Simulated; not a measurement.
Species: the oxygen ion O7+. Configuration: 1s1 (the NIST ground configuration). Method: scalar-relativistic Kohn-Sham, HCTH/407, spin-polarised, spherical densities, finite nucleus; open shells are filled with parallel spins first; Fermi nuclear charge, rms radius 2.6991 fm; computed with a radial shooting solver on a logarithmic mesh with Libxc functionals.

Normalised radial functions P(r) = r R(r), r in bohr:

```
   r/bohr * 1s up (the largest magnitude, 2.07, reaches the edge; | marks zero)
 0.007306 |       *
  0.00914 |         *
  0.01153 |            *
  0.01442 |               *
  0.01804 |                  *
  0.02275 |                      *
  0.02846 |                          *
   0.0359 |                                *
  0.04491 |                                     *
  0.05618 |                                          *
  0.07085 |                                               *
  0.08864 |                                                    *
   0.1109 |                                                      *
   0.1399 |                                                      *
    0.175 |                                                   *
   0.2207 |                                            *
   0.2761 |                                   *
   0.3454 |                         *
   0.4356 |               *
   0.5449 |        *
   0.6872 |   *
```

1s up: eigenvalue -820.85 eV, 0 radial nodes, <r> = 0.188 bohr, 90 % of the charge inside 0.333 bohr.

Timing: the calculation behind this took 0.2 s of wall time on one thread (processor not recorded).
